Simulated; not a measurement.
Values are calculated unless marked as measured or tabulated.
All-electron atom: H in 1s1 (the NIST ground configuration).

Level of theory: non-relativistic Kohn-Sham, BP86, spin-polarised, spherical densities, point nucleus; open shells are filled with parallel spins first (a radial shooting solver on a logarithmic mesh with Libxc functionals).

Energy parts (eV):
part                   energy
total                 -13.615
kinetic                13.370
electron-nucleus      -26.963
Hartree                 8.337
exchange-correlation   -8.358

Orbitals (lengths in bohr, moments of r in powers of bohr):
orbital  occ.  eigenvalue (eV)  <r^2>
1s up       1          -7.6264  3.214

The highest occupied level is 1s up at -7.626 eV. For comparison, the ionisation energy in NIST's Atomic Spectra Database is 13.598 eV (theoretical). In exact Kohn-Sham theory the highest level is minus the ionisation energy, but local and semilocal functionals leave it too shallow, through self-interaction and a potential that decays too fast; potentials with the right tail come closer. Summed over all electrons, <r^2> = 3.214 bohr^2, which gives a Langevin (diamagnetic) susceptibility term of -2.55 x 10^-6 cm^3/mol. The density falls to 0.001 e/bohr^3 at r = 2.92 bohr. The electron density at the nucleus is 0.3253 e/bohr^3. The spin density at the nucleus is 0.3253 e/bohr^3 (1s 0.3253), a Fermi contact field of 17.1 T. Spin moment in Bohr magnetons: 1.

The run behind this took 0.06 s of wall time on one thread (processor not recorded).
